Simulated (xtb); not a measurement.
F3Lu, charge -1, doublet, geometry from GFN2-xTB (such geometries of metal compounds can be far from the true shape) (the multiplicity is a formal guess).

xtb was given this input:
```
$ xtb mol.xyz --gfn 0 --chrg -1 --uhf 1 --alpb dmso --json

# file mol.xyz
4

Lu     0.00000000    -0.00000000    -0.00000000
F     -1.64100110    -1.00106838     0.04768510
F      0.01279139     1.79257428    -0.69556466
F      1.62820971    -0.79150590     0.64787956
```

**Question.** What total energy does GFN0-xTB with ALPB(dmso) run with xtb give?

**Answer.** -14.429380 Ha. The run reports a solvation free energy of exactly zero, which is implausible for an anion in DMSO, so this energy shouldn't be used to judge solvation.

**Question.** What partial charges in atom order does GFN0-xTB with ALPB(dmso) give?

**Answer.** Lu1 0.56, F2 -0.52, F3 -0.52, F4 -0.52
